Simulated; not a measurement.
The Ge1–Br2 bond of BrGeH3 (SMILES [GeH3][Br]) is stretched (multiplicity 1, the rest rigid).
Geometry at rest (charge 0, multiplicity 1):
```xyz
5

Ge    -1.146     0.047     0.005
Br     1.184    -0.048    -0.005
H     -1.540     1.484    -0.354
H     -1.607    -0.332     1.416
H     -1.642    -0.956    -1.043
```

Correlated levels freeze the cores. Filled d and f shells under p-block atoms count as core.

Run with an electronic-structure code (Gaussian basis) for Hartree–Fock, density functionals and correlated methods.

FIC-MRCISD+Q on CASSCF(6,4)/cc-pVTZ, total energies (hartree):

```tsv
R (Å)	CASSCF	MRCISD	weight c² of the reference
2.332	-4649.665696	-4649.947347	0.89298
4.081	-4649.556398	-4649.826866	0.89215
7.462	-4649.546634	-4649.815021	0.89315
```

Add the Davidson correction (E_MRCISD − E_CASSCF)(1 − c²)/c² and give the energies above the first point at the three levels.


Corrections (hartree): -0.033755, -0.032698, -0.032106. Above the first point (kcal/mol):
- R = 4.081 Å: CASSCF 68.6, MRCISD 75.6, with the correction 76.3
- R = 7.462 Å: CASSCF 74.7, MRCISD 83.0, with the correction 84.1

Doubts at one or more of the structures used: active orbitals that take no part (FIC-MRCISD+Q on CASSCF(6,4)/cc-pVTZ).

The program is a code for electronic structure.
